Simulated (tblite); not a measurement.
Parent: `[F:1][Si:2]([F:3])([F:4])[SiH2:5][PH2:6]` with Si2–Si5–P6–H -46° and 47°, F3H4PSi2.

Computed geometry: GFN2-xTB, gas phase. One conformer each, not checked by frequencies here.

| coordinate of the parent | value |
| --- | --- |
| F1–Si2 | 1.592 Å |
| Si2–F3 | 1.592 Å |
| Si2–F4 | 1.589 Å |
| Si2–Si5 | 2.288 Å |
| Si5–P6 | 2.242 Å |
| F1–Si2–F3 | 101.8° |
| F1–Si2–F4 | 102.2° |
| F1–Si2–Si5 | 115.9° |
| F3–Si2–F4 | 102.3° |
| F3–Si2–Si5 | 115.8° |
| F4–Si2–Si5 | 116.7° |
| Si2–Si5–P6 | 115.8° |

Q: How does the shared frame change in `[F:1][Si:2]([F:3])([F:4])[Si@@H:5]([PH2:6])[CH:7]1[CH2:8][CH2:9][CH2:10]1` with Si2–Si5–P6–H 58° and -34°, Si2–Si5–C7–C8 73°, Si5–C7–C8–C9 102°, C7–C8–C9–C10 13°, C8–C9–C10–C7 -13°, Si5–C7–C10–C9 -103°, C4H10F3PSi2? Atoms pair as F1 = F3, Si2 = Si2, F3 = F1, F4 = F4, Si5 = Si5, P6 = P6 (parent first).

A: 
```csv
parent,relative,value in the relative,change
F1–Si2,F3–Si2,1.592 Å,0.000
Si2–F3,Si2–F1,1.592 Å,0.000
Si2–F4,Si2–F4,1.590 Å,+0.001
Si2–Si5,Si2–Si5,2.289 Å,+0.001
Si5–P6,Si5–P6,2.252 Å,+0.010
F1–Si2–F3,F3–Si2–F1,101.7°,-0.1
F1–Si2–F4,F3–Si2–F4,102.3°,+0.1
F1–Si2–Si5,F3–Si2–Si5,112.7°,-3.2
F3–Si2–F4,F1–Si2–F4,102.0°,-0.3
F3–Si2–Si5,F1–Si2–Si5,117.2°,+1.4
F4–Si2–Si5,F4–Si2–Si5,118.5°,+1.8
Si2–Si5–P6,Si2–Si5–P6,116.4°,+0.6
```

Of the parent's bonds, Si5–P6 changes most (+0.010 Å). Bonds of the relative outside the shared frame: Si5–C7 1.904, C7–C8 1.541, C8–C9 1.534, C9–C10 1.533, C7–C10 1.540 Å. Point group Cs → C1.

Q: How does the shared frame change in `[CH2:1]=[CH:2][CH2:3][Si@H:4]([PH2:5])[Si:6]([F:7])([F:8])[F:9]` with C1–C2–C3–Si4 94°, C2–C3–Si4–P5 56°, C3–Si4–P5–H -84° and -177°, C3H8F3PSi2? Atoms pair as F1 = F7, Si2 = Si6, F3 = F9, F4 = F8, Si5 = Si4, P6 = P5 (parent first).

A: 
```tsv
parent	relative	value in the relative	change
F1–Si2	F7–Si6	1.592 Å	0.000
Si2–F3	Si6–F9	1.592 Å	0.000
Si2–F4	Si6–F8	1.591 Å	+0.002
Si2–Si5	Si6–Si4	2.292 Å	+0.004
Si5–P6	Si4–P5	2.250 Å	+0.008
F1–Si2–F3	F7–Si6–F9	101.6°	-0.2
F1–Si2–F4	F7–Si6–F8	102.1°	-0.1
F1–Si2–Si5	F7–Si6–Si4	117.0°	+1.1
F3–Si2–F4	F9–Si6–F8	102.4°	+0.1
F3–Si2–Si5	F9–Si6–Si4	114.1°	-1.7
F4–Si2–Si5	F8–Si6–Si4	117.4°	+0.7
Si2–Si5–P6	Si6–Si4–P5	115.7°	-0.1
```

Of the parent's bonds, Si5–P6 changes most (+0.008 Å). Bonds of the relative outside the shared frame: C1=C2 1.322, C2–C3 1.492, C3–Si4 1.920 Å. Point group Cs → C1.

Time and hardware: 3 timed runs behind this (GFN2-xTB geometry optimisation; inputs of 10 to 20 atoms) needed 0.32 to 2.9 s of wall time each, on one thread of Arm Neoverse N1 or Intel Xeon at 2.7 GHz. The hosts were shared, so the times are rough.
